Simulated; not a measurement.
Consider the isomerisation: `CNC([SiH3])S` → `CN(C)[SiH2]S`.

Computed with an electronic-structure code on PBE0-D4/def2-TZVP structures; ΔE is electronic, products minus reactants. CBS: MP2 limit from def2 TZ/QZ plus the TZ coupled-cluster correction, frozen cores. DFT in def2-TZVPP. One conformer a species, not always the lowest.

```
             level  ΔE (kcal/mol)
           PBE0-D4          -40.4
SCS-MP2/def2-TZVPP          -41.6
```

Question: What does CCSD(T)/CBS give? (An estimate is asked.)

Answer: the program gave: -40.9 kcal/mol. The listed levels differ from it by 0.5, -0.7 kcal/mol.

Largest T1 diagnostic among the species: 0.011.

From PBE to PBE0 (25 % exact exchange), in def2-TZVPP and without D4, ΔE moves by −1.3 kcal/mol. In def2-TZVPP, CCSD(T) changes the Hartree–Fock value by +3.5 kcal/mol (the triples alone add +0.7 kcal/mol) and MP2 changes it by +2.4 kcal/mol.

CCSD(T)/CBS has its own doubt, a few kJ/mol and more with outer-core shells, so smaller differences from it don't rank the levels.

Wall-clock times of runs on species here (14 atoms): PBE0-D4/def2-TZVPP single point (2 runs), 4 to 4.8 s each; CCSD(T)/def2-TZVPP single point (2 runs), 14 to 16 min each. They ran on 4 threads of Arm Neoverse V1 or Arm Neoverse V2. The hosts were shared with other jobs. The program was a development build.
